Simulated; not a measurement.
Reaction (formal exchange of groups at a B–C bond): `BCBO` + `CS[SiH3]` → `OBCS[SiH3]` + `BC`

Calculated with an electronic-structure code (gas phase, PBE0-D4/def2-TZVP geometries, no zero-point term in ΔE). CBS: MP2 limit from def2 TZ/QZ plus the TZ coupled-cluster correction, frozen cores. This one scheme is used for every species. Functionals use def2-TZVPP. B3LYP here is the variant with VWN-RPA as its local correlation; programs differ in this. HSE06 is defined as in plane-wave codes. Each species was taken in one conformer, which may not be the lowest.

| level | ΔE (kJ/mol) | difference from CCSD(T)/CBS |
| --- | --- | --- |
| B3LYP-D4 | 10.9 | -0.4 |
| HSE06-D4 | 12.8 | 1.5 |
| BHLYP-D4 | 9.4 | -1.9 |
| r2SCANh | 13.7 | 2.4 |
| CAM-B3LYP | 11.4 | 0.1 |
| LC-ωPBE | 12.9 | 1.6 |
| MP2/def2-SVP | 9.4 | -1.9 |
| MP2/def2-TZVPP | 11.1 | -0.2 |
| HF/def2-QZVPP | 8.5 | -2.8 |
| HF/CBS(def2) | 8.6 | -2.7 |
| CCSD(T)/CBS | 11.3 | 0 |

Task: What do rigid-rotor, harmonic-oscillator terms from PBE0-D4/def2-TZVP frequencies (298.15 K, 1 bar) make of the CCSD(T)/CBS value? (Best estimate.)

Result: Computed: ΔZPE = -3.9 kJ/mol, ΔH = +8.7 kJ/mol, ΔS = 7 J/(mol·K), ΔG = +6.5 kJ/mol. Modes under 50 cm⁻¹ make the entropy rough.

Largest T1 diagnostic among the species: 0.013.

Leaving LDA and LC-ωPBE aside and taking each functional with its dispersion term where it has one, the values, not all of them listed here, spread over 4.9 kJ/mol, from BHLYP-D4 to PBE-D4. In def2-TZVPP, CCSD(T) changes the Hartree–Fock value by +3.0 kJ/mol (the triples alone add +0.5 kJ/mol) and MP2 changes it by +3.0 kJ/mol.

CCSD(T)/CBS has its own doubt, a few kJ/mol and more with outer-core shells, so smaller differences from it don't rank the levels.

Wall times of runs on species here (7 to 12 atoms): CCSD(T)/def2-SVP single point (4 runs), 0.7 to 9 s each; LC-wPBE/def2-TZVPP single point (4 runs), 1.2 to 3.8 s each; MP2/def2-QZVPP single point (3 runs), 6.5 to 60 s each; PBE0-D4/def2-TZVP vibrational analysis (4 runs), 38 s to 5.4 min each. They ran on 2 to 4 threads of Arm Neoverse V2 or Intel Xeon Platinum 8259CL (where recorded). Some hosts were shared with other jobs. The program was a development build.
